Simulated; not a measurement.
Values are calculated unless marked as measured or tabulated.
Kinetic energies: the exact non-interacting value of the Kohn-Sham orbitals and orbital-free approximations, in hartree. Species: In2+ [Kr] 4d10 5s1; Cr [Ar] 3d5 4s1; Lu+ [Xe] 4f14 6s2; At2+ [Hg] 6p3. Level of theory: non-relativistic Kohn-Sham, PBE, spin-polarised, spherical densities, point nucleus (a radial shooting solver on a logarithmic mesh with Libxc functionals). Every spin shell is full or empty, so the densities are truly spherical. Functionals are evaluated on that one density, not self-consistently.

| functional | In2+ | Cr | Lu+ | At2+ |
|---|---|---|---|---|
| exact | 5738.95 | 1043.36 | 13851.6 | 21265.0 |
| Thomas-Fermi | 5433.8 | 973.42 | 13178 | 20305 |
| TF + vW | 7835.1 | 1530.8 | 18290 | 27681 |
| TF + vW/9 | 5700.6 | 1035.4 | 13746 | 21125 |
| Thakkar | 5707.1 | 1039.4 | 13740 | 21099 |
| Pearson | 5686.3 | 1029.2 | 13723 | 21093 |
| LKT | 6849.6 | 1313.1 | 16152 | 24575 |
| PG1 | 6612.0 | 1258.7 | 15646 | 23844 |
| DePristo-Kress | 5734.2 | 1042.5 | 13817 | 21225 |
| Ernzerhof | 5716.8 | 1040.2 | 13777 | 21168 |

Cost: 4 timed runs behind this took 0.29 to 0.48 s of wall time each, on one thread (processor not recorded).
